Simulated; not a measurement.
Results of a calculation; reference values are marked as such.
Cu17+, configuration [He] 2s2 2p5.75 3s2 4s0.25 (fractional occupations, a model configuration).

Code: a radial shooting solver on a logarithmic mesh with Libxc functionals. Model: scalar-relativistic Kohn-Sham, PBE, spin-unpolarised, spherical densities, point nucleus.

Energy parts (eV):
| part | energy |
|---|---|
| total | -40651.677 |
| kinetic | 41334.363 |
| electron-nucleus | -88997.591 |
| Hartree | 8310.902 |
| exchange-correlation | -1299.351 |

Orbitals (lengths in bohr, moments of r in powers of bohr; <r^-3> diverges for s and p1/2; r(max) is where P^2 peaks):
| orbital | occ. | eigenvalue (eV) | <1/r> | r(max) | <r^-3> | <r> |
|---|---|---|---|---|---|---|
| 1s | 2 | -9523.317 | 29.17 | 0.03411 | - | 0.05211 |
| 2s | 2 | -1696.219 | 6.435 | 0.1950 | - | 0.2313 |
| 2p | 5.75 | -1557.814 | 6.309 | 0.1565 | 731.2 | 0.2022 |
| 3s | 2 | -621.9736 | 2.488 | 0.5486 | - | 0.5855 |
| 3p | 0 | -578.9410 | 2.414 | 0.5337 | 160.5 | 0.5743 |
| 3d | 0 | -519.2732 | 2.273 | 0.4402 | 22.65 | 0.5213 |
| 4s | 0.25 | -318.6352 | 1.302 | 1.119 | - | 1.118 |
| 4f | 0 | -266.2381 | 1.156 | 0.8655 | 2.415 | 0.9786 |
| 5s | 0 | -192.8647 | 0.8051 | 1.906 | - | 1.817 |

The highest occupied level is 4s at -318.64 eV. The configuration is held as typed, so some empty levels lie below it. The density falls to 0.001 e/bohr^3 at r = 1.81 bohr. Summed over all electrons, <r^2> = 1.550 bohr^2, which gives a Langevin (diamagnetic) susceptibility term of -1.23 x 10^-6 cm^3/mol.

The calculation behind this took 0.07 s (wall time) on one thread (processor not recorded).
